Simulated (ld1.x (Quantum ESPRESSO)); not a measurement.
## BLYP PAW dataset for astatine (At), scalar-relativistic all-electron reference.

ld1.x (Quantum ESPRESSO) 7.5 was run on this input:

```
&input
   title='At', zed=85., rel=1, dft='BLYP', iswitch=3,
   config='[Xe] 4f14 5d10 6s2 6p3',
   nld=3, rlderiv=2.85, eminld=-6.0, emaxld=5.0, deld=0.02
 /
 &inputp
   pseudotype=3, lpaw=.true., tm=.true., lloc=-1, rcloc=2.40,
   nlcc=.true., new_core_ps=.true., rcore=1.40,
   which_augfun='BESSEL', rmatch_augfun=1.45,
   file_pseudopw='At.UPF', file_wfcaegen='ae.wfc', file_wfcncgen='nc.wfc', file_beta='beta', file_chi='chi', file_wfcusgen='us.wfc'
 /
6
6S  1  0   2.00   0.00  1.35  1.75  0.0
6S  1  0   0.00   0.80  1.35  1.75  0.0
6P  2  1   3.00   0.00  2.35  2.60  0.0
6P  2  1   0.00   0.65  2.35  2.60  0.0
5D  3  2  10.00   0.00  1.75  2.20  0.0
5D  3  2   0.00  -1.80  1.75  2.20  0.0
 &test
   configts(1)='5d10 6s2 6p3'
 /
```

Command:

```bash
ld1.x < At.in > At.out
```

Resulting log (shortened: banner, matrices, multipoles, cross overlaps and the repeated all-electron block are left out):

```
Program LD1 v.7.5
     --------------------------- All-electron run ----------------------------

     At
     scalar relativistic calculation

     atomic number is 85.00
     dft =BLYP   lsd =0 sic =0 latt =0  beta=0.20 tr2=1.0E-14
     Exchange-correlation= BLYP
                           (   1   3   1   3   0   0   0)
     mesh =1285 r(mesh) = 100.21809 a.u. xmin = -7.00 dx = 0.01250
     1 Ry =  13.60569312 eV, c = 137.03599908

     n l     nl                  e(Ry)          e(Ha)          e(eV)
     1 0     1S 1( 2.00)     -7053.8613     -3526.9306    -95972.6719
     2 0     2S 1( 2.00)     -1279.9344      -639.9672    -17414.3941
     2 1     2P 1( 6.00)     -1088.4159      -544.2079    -14808.6523
     3 0     3S 1( 2.00)      -313.3305      -156.6652     -4263.0784
     3 1     3P 1( 6.00)      -259.0210      -129.5105     -3524.1601
     4 0     4S 1( 2.00)       -74.8472       -37.4236     -1018.3479
     4 1     4P 1( 6.00)       -57.0689       -28.5344      -776.4618
     3 2     3D 1(10.00)      -206.2640      -103.1320     -2806.3653
     5 0     5S 1( 2.00)       -15.1034        -7.5517      -205.4917
     5 1     5P 1( 6.00)        -9.9737        -4.9868      -135.6986
     4 2     4D 1(10.00)       -37.3085       -18.6542      -507.6079
     4 3     4F 1(14.00)       -15.6890        -7.8445      -213.4599
     5 2     5D 1(10.00)        -4.2911        -2.1456       -58.3837
     6 0     6S 1( 2.00)        -2.7280        -1.3640       -37.1157
     6 1     6P 1( 3.00)        -1.6876        -0.8438       -22.9610

     final scf error:  6.9E-15 reached in  28 iterations

     Etot =  -45735.983290 Ry,  -22867.991645 Ha, -622269.753327 eV

     Ekin =   52290.833028 Ry,   26145.416514 Ha,  711453.027321 eV
     Encl = -114521.724991 Ry,  -57260.862496 Ha,-1558147.446147 eV
     Eh   =   17318.197741 Ry,    8659.098871 Ha,  235626.083911 eV
     Exc  =    -823.289068 Ry,    -411.644534 Ha,  -11201.418412 eV

     normalization and overlap integrals

     s(1S/1S) =  1.000000  <r> =   0.0153  <r2> =    0.0003  r(max) =   0.0093
     s(2S/2S) =  1.000000  <r> =   0.0643  <r2> =    0.0049  r(max) =   0.0541
     s(2P/2P) =  1.000000  <r> =   0.0588  <r2> =    0.0042  r(max) =   0.0454
     s(3S/3S) =  1.000000  <r> =   0.1659  <r2> =    0.0315  r(max) =   0.1526
     s(3P/3P) =  1.000000  <r> =   0.1685  <r2> =    0.0329  r(max) =   0.1545
     s(4S/4S) =  1.000000  <r> =   0.3632  <r2> =    0.1488  r(max) =   0.3438
     s(4P/4P) =  1.000000  <r> =   0.3885  <r2> =    0.1714  r(max) =   0.3614
     s(3D/3D) =  1.000000  <r> =   0.1528  <r2> =    0.0273  r(max) =   0.1249
     s(5S/5S) =  1.000000  <r> =   0.7881  <r2> =    0.6949  r(max) =   0.7370
     s(5P/5P) =  1.000000  <r> =   0.8945  <r2> =    0.9001  r(max) =   0.8145
     s(4D/4D) =  1.000000  <r> =   0.4064  <r2> =    0.1904  r(max) =   0.3706
     s(4F/4F) =  1.000000  <r> =   0.4177  <r2> =    0.2071  r(max) =   0.3270
     s(5D/5D) =  1.000000  <r> =   1.1183  <r2> =    1.4336  r(max) =   0.9703
     s(6S/6S) =  1.000000  <r> =   1.8846  <r2> =    3.9764  r(max) =   1.6818
     s(6P/6P) =  1.000000  <r> =   2.3634  <r2> =    6.2847  r(max) =   2.0800

     ------------------------ End of All-electron run ------------------------

     --------------------- Generating PAW atomic setup --------------------

      Generating local potential from pseudized AE potential:
      Matching radius rcloc =   2.4000

      Local pseudo, rcloc= 2.417 Estimated cut-off energy=     4.01 Ry

      Computing core charge for nlcc:

       r > 1.41 : true rho core
      Core charge pseudized with two Bessel functions
      Integrated core pseudo-charge :  10.08
      Wfc-us  6S rcutus= 1.746  Estimated cut-off energy=    14.83 Ry
      Wfc-us  6S rcutus= 1.746  Estimated cut-off energy=    20.71 Ry
      Wfc-us  6P rcutus= 2.605  Estimated cut-off energy=    11.72 Ry
      Wfc-us  6P rcutus= 2.605  Estimated cut-off energy=    20.59 Ry
      Wfc-us  5D rcutus= 2.187  Estimated cut-off energy=    26.21 Ry
      Wfc-us  5D rcutus= 2.187  Estimated cut-off energy=    45.46 Ry

     Required augmentation: BESSEL   radius:    1.450000
     Suggested rho cutoff for augmentation:  46.22 Ry

     Estimated PAW energy = -984.476063 Ryd

     ------------------- End of pseudopotential generation -------------------

     Computing logarithmic derivative in   2.86085
     Computing logarithmic derivative in   2.86085
     Computing the partial wave expansion
     R is outside the sphere for l=    0 j= 0.00
     R is outside the sphere for l=    0 j= 0.00
     R is outside the sphere for l=    1 j= 0.00
     R is outside the sphere for l=    1 j= 0.00
     R is outside the sphere for l=    2 j= 0.00
     R is outside the sphere for l=    2 j= 0.00

     ---------------------- Testing the pseudopotential ----------------------

     At
     scalar relativistic calculation

     atomic number is 85.00   valence charge is 17.00
     dft = SLA  LYP  B88  BLYP   lsd =0 sic =0 latt =0  beta=0.20 tr2=1.0E-14
     mesh =1285 r(mesh) = 100.21809 xmin = -7.00 dx = 0.01250

     n l     nl             e AE (Ry)        e PS (Ry)    De AE-PS (Ry)
     3 2     5D   1(10.00)       -4.29113       -4.29112       -0.00001
     1 0     6S   1( 2.00)       -2.72795       -2.72796        0.00000
     2 1     6P   1( 3.00)       -1.68760       -1.68760        0.00000

     eps = 8.8E-15  iter =  5

     Etot =  -45735.983290 Ry,  -22867.991645 Ha, -622269.753327 eV
     Etotps =  -984.476041 Ry,    -492.238020 Ha,  -13394.478899 eV

     Ekin =     376.379322 Ry,     188.189661 Ha,    5120.901549 eV
     Encl =    -679.097391 Ry,    -339.548695 Ha,   -9239.590702 eV
     Ehrt =     141.531111 Ry,      70.765555 Ha,    1925.628857 eV
     Ecxc =    -823.289082 Ry,    -411.644541 Ha,  -11201.418604 eV
     (Ecc =     -18.864506 Ry,      -9.432253 Ha,    -256.664673 eV)

     ---------------------- End of pseudopotential test ----------------------
```

Note: ghost state, extra bound levels that the all-electron valence spectrum of the same l lacks: s at -106.3 eV. A true bound ghost makes a file unfit for plane-wave use.

Generation and configuration tests took about 1.6 s on one core of a shared server CPU.
